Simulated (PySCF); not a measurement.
Isomers of C3H10FNSi2, one GFN2-xTB conformer each. Single-point energies are computed at PBE0/pcSseg-1 (PySCF, gas phase, no added dispersion term), electronic only.

| SMILES | GFN2-xTB relative energy (kJ/mol) |
| --- | --- |
| C=N[Si@@H]([SiH3])CCF | 198.5 |
| FC[C@H]1C[SiH2]N[SiH2]1 | 0.0 |
| C=C(C[SiH3])[Si@H](N)F | 2.4 |

Conformers: `[CH2:1]=[N:2][Si@@H:3]([SiH3:4])[CH2:5][CH2:6][F:7]` with C1–N2–Si3–Si4 107°, N2–Si3–C5–C6 -69°, Si3–C5–C6–F7 -64°; `[F:1][CH2:2][C@H:3]1[CH2:4][SiH2:5][NH:6][SiH2:7]1` with F1–C2–C3–C4 -179°, C2–C3–C4–Si5 162°, C3–C4–Si5–N6 -29°, C4–Si5–N6–Si7 9°, Si5–N6–Si7–C3 8°; `[CH2:1]=[C:2]([CH2:3][SiH3:4])[Si@H:5]([NH2:6])[F:7]` with C1–C2–C3–Si4 -90°, C1–C2–Si5–N6 -5°, C2–Si5–N6–H -158° and 62°.

Question: What does PBE0/pcSseg-1 give for the same structures?

Answer: 
| SMILES | PBE0/pcSseg-1 E (Eh) | PBE0/pcSseg-1 (kJ/mol) | GFN2-xTB (kJ/mol) | point group |
| --- | --- | --- | --- | --- |
| C=C(C[SiH3])[Si@H](N)F | -853.38192 | 0.0 | 2.4 | C1 |
| FC[C@H]1C[SiH2]N[SiH2]1 | -853.36673 | 39.9 | 0.0 | C1 |
| C=N[Si@@H]([SiH3])CCF | -853.29721 | 222.4 | 198.5 | C1 |

GFN2-xTB puts FC[C@H]1C[SiH2]N[SiH2]1 lowest instead; measured from each level's own lowest isomer, the values differ by up to 39.9 kJ/mol (FC[C@H]1C[SiH2]N[SiH2]1: 0.0 against 39.9). As drawn, the lowest has an N–H bond, an Si–F bond and a C=C bond outside aromatic rings, which the highest lacks; the highest has a C=N bond and an Si–Si bond, which the lowest lacks.

Question: Which frontier levels, dipoles and rotational constants go with these structures?

Answer: 
| SMILES | HOMO (eV, PBE0/pcSseg-1) | LUMO (eV) | dipole (D) | A, B, C (MHz) |
| --- | --- | --- | --- | --- |
| C=C(C[SiH3])[Si@H](N)F | -7.36 | -0.56 | 2.05 | 2847, 954.7, 851.7 |
| FC[C@H]1C[SiH2]N[SiH2]1 | -7.24 | 0.46 | 1.82 | 3354, 1165, 910.8 |
| C=N[Si@@H]([SiH3])CCF | -7.05 | -0.99 | 2.71 | 1921, 1338, 951.1 |

Run times: 3 timed runs behind this (PBE0/pcSseg-1 NMR shielding; inputs of 17 atoms) needed 27 to 65 s of wall time each, on one thread of various Arm Neoverse processors. The hosts were shared, so the times are rough.
